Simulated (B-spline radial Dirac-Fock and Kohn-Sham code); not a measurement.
# Sg⁴⁺: input and output of one calculation

ΔSCF core binding energies without Breit or QED terms, calculated with a B-spline atomic structure program.

Input (task.json):

```json
{"items": [{"Z": 106, "q": 4, "cfg": [[1, 0, 2], [2, 0, 2], [2, 1, 6], [3, 0, 2], [3, 1, 6], [3, 2, 10], [4, 0, 2], [4, 1, 6], [4, 2, 10], [4, 3, 14], [5, 0, 2], [5, 1, 6], [5, 2, 10], [5, 3, 14], [6, 0, 2], [6, 1, 6], [6, 2, 2]], "A": 269, "rrms": 5.9666, "do": "settings", "holes": ["K", "L3", "M5"],
  "settings": [{"rel": "dirac", "method": "hf", "nuc": "fermi", "radius_factor": 1.0, "rmax": 45.0, "h": 0.3, "order": 8, "points": 10, "c_factor": 0.8, "maxit": 60, "damp": 0.5, "ndamp": 3, "tol": 1e-08}]}]}
```

Command: `python xray2_run.py task.json out`

Ground-state iterations:

```
iter   energy (Ha)        error
   1   -46583.85974695  1.82e+01
   2   -46613.55699544  1.10e+00
   3   -46618.97656711  3.48e-01
   4   -46619.16173862  1.43e-01
   5   -46619.18561368  2.82e-02
   6   -46619.18798485  3.89e-03
   7   -46619.18805468  5.32e-04
   8   -46619.18805784  1.93e-04
   9   -46619.18805825  3.72e-05
  10   -46619.18805825  1.00e-05
  11   -46619.18805825  3.87e-07
```

The ground state converged in 11 iterations, with total energy -46619.18806 Ha, virial ratio 1.49179 and highest orbital energy -43.09 eV. ΔSCF binding energies: K (1s) 203264.7 eV, L3 (2p3/2) 24060.4 eV, M5 (3d5/2) 5195.1 eV.
